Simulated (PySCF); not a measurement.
F4MoO, triplet, geometry from GFN2-xTB (such geometries of metal compounds can be far from the true shape) (an excited spin state: MoOF4 is d0 Mo(VI), whose ground state is a closed-shell singlet) (core potentials on Mo).

PySCF was given this input:
```python
from pyscf import gto, scf, dft

mol = gto.Mole()
mol.atom = '''
    Mo   -0.03947196   -0.11583234    0.08067065
    O     1.02430844   -0.79132614    1.15477904
    F    -1.26475454    0.47485748   -0.99623923
    F     0.51485747    1.73023677    0.33636674
    F     1.26930803    0.34687144   -1.28081123
    F    -1.24570487   -1.30801375    0.53775043
'''
mol.basis = 'def2-svp'
mol.ecp = {'Mo': 'def2-svp'}
mol.spin = 2
mol.verbose = 4
mol.build()

mf = dft.UKS(mol)
mf.xc = 'b3lyp'
mf.kernel()
```

Estimate the nuclear repulsion energy that B3LYP/def2-SVP (PySCF) returns for this input.

331.2237 Eh

Predict the energy of the highest occupied alpha orbital from B3LYP/def2-SVP (in this triplet it lies above the lowest empty beta orbital).

-7.83 eV

Predict the total energy from B3LYP/def2-SVP.

-542.4276 Eh

Estimate the number of basis functions that B3LYP/def2-SVP returns for this input.

101

These values belong to the state on which the SCF converged, which isn't shown to be the lowest.

Roughly what does it cost on one core?

around 40 core-seconds (rough).
